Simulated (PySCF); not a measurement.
Compound: C₆H₄F₃P.
Geometry (GFN2-xTB, Å), atoms numbered from 1 in this order:
```
atom  x, y, z in Å
F1     2.3298    1.0868   -0.9483
C2     1.9162    0.2512    0.0227
F3     2.6277   -0.8750   -0.1188
F4     2.3218    0.8089    1.1826
C5     0.4304    0.0335   -0.0069
C6    -0.0800   -1.2569    0.0542
C7    -1.4310   -1.5247    0.0472
P8    -2.6975   -0.3403   -0.0315
C9    -1.7473    1.1123   -0.0907
C10   -0.3727    1.1680   -0.0733
H11    0.6170   -2.0824    0.1059
H12   -1.7401   -2.5608    0.0961
H13   -2.2910    2.0465   -0.1444
H14    0.1161    2.1324   -0.1169
```

Method: PySCF, TDDFT PBE0/def2-SVPD, vertical, gas phase, core orbitals frozen in the response.

Orbital energies (eV): HOMO-3 -9.88, HOMO-2 -8.42, HOMO-1 -8.26, HOMO -7.75, LUMO -2.18, LUMO+1 -1.34, LUMO+2 0.61.

Lowest singlets, with some entries withheld (?).

```
state  λ (nm)  f  main configurations (H = HOMO, L = LUMO)
   S1   257.9  ?                               H-1→L (99%)
   S2   254.3  ?                  H-2→L (54%), H→L+1 (45%)
   S3   240.1  ?                   H→L (90%), H-2→L+1 (8%)
   S4   228.1  ?                             H-1→L+1 (99%)
   S5   203.7  ?                               H-3→L (99%)
   S6   202.6  ?                  H→L+1 (48%), H-2→L (42%)
   S7   182.8  ?                             H-2→L+1 (88%)
   S8   179.2  ?                             H-3→L+1 (99%)
```

Problem. What stands in place of each question mark?

Solution. 
- S1: f = 0.016
- S2: f = 0.0002
- S3: f = 0.180
- S4: f = 0.0001
- S5: f = 0.0002
- S6: f = 0.235
- S7: f = 0.494
- S8: f = 0.0019

Problem. Which level carries the most intensity, and what share of the listed sum of f?

Solution. S7, with f = 0.494 of 0.928, 53%.

Problem. Where do the lowest triplets lie (Tamm–Dancoff)?

Solution. T1 3.17 eV, H→L (94%); T2 3.84 eV, H-1→L (97%); T3 4.19 eV, H-2→L (71%), H→L+1 (28%). E(S1) − E(T1) = +1.64 eV.

Problem. How far apart are S1 and S3, in eV and cm⁻¹?

Solution. 5.165 − 4.807 = 0.358 eV, or about 2880 cm⁻¹.

Hardware: an x86-64 server with one thread (shared host). Cost: 40 s.
